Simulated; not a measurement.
Reactions of H8OSi3 (`O[SiH2][SiH2][SiH3]`).

Computed with an electronic-structure code on PBE0-D4/def2-TZVP structures; ΔE is electronic, products minus reactants. CCSD(T)/CBS is the MP2 limit (def2-TZVPP, def2-QZVPP) plus CCSD(T) − MP2 in def2-TZVPP, frozen cores. This one scheme is used for every species. Functionals use def2-TZVPP. No spin–orbit coupling; open shells (•) take unrestricted orbitals. Each species was taken in one conformer, which may not be the lowest. Close contacts that the SMILES don't draw, and that count in the energies: Al···F 1.96 Å in `F[CH](F)[AlH2]`.

```tsv
reaction	PBE0-D4 (kJ/mol)	CCSD(T)/CBS(def2) (kJ/mol)
`O[SiH2][SiH2][SiH3]` + `F[CH](F)[AlH2]` → `O[SiH2][SiH2][SiH2]F` + `F[CH2][AlH2]`	-170	-179
`O[SiH2][SiH2][SiH3]` + `C#CCCCO` → `O[SiH](O)[SiH2][SiH3]` + `C#CCCC`	-191	-199
`O[SiH2][SiH2][SiH3]` → `[SiH3]O[SiH2][SiH3]`	-78	-96
`O[SiH2][SiH2][SiH3]` + `N[SiH](O)O` → `O[SiH2]N[SiH](O)O` + `[SiH3][SiH3]`	-72	-84
`O[SiH2][SiH2][SiH3]` → `O[SiH2]`• + `[SiH2][SiH3]`•	312	326
`O[SiH2][SiH2][SiH3]` → `O[SiH2][SiH3]` + `[SiH2]`	265	245
`O[SiH2][SiH2][SiH3]` + `[NH2][AlH][OH]` → `[NH2][AlH][O][SiH2][SiH3]` + `O[SiH3]`	-86	-103
`O[SiH2][SiH2][SiH3]` + H₂ → `[SiH3][SiH2][SiH3]` + H₂O	50	54
`O[SiH2][SiH2][SiH3]` + `F[SiH](F)S` → `O[SiH2]S[SiH](F)F` + `[SiH3][SiH3]`	-70	-77
`O[SiH2][SiH2][SiH3]` + `C=NB(C)F` → `C=N[SiH2][SiH2]O` + `CB(F)[SiH3]`	94	82
```

Largest T1 diagnostic: 0.015, for `[SiH2][SiH3]`•.

Wall-clock times of runs on species here: PBE0-D4/def2-TZVP vibrational analysis (22 runs), 0.15 s to 4.7 min each. They ran on 2 to 4 threads of various AMD EPYC, Arm Neoverse and Intel Xeon processors (where recorded), plus one NVIDIA H100 GPU for one of the runs. Some shared hosts and GPUs; development build.
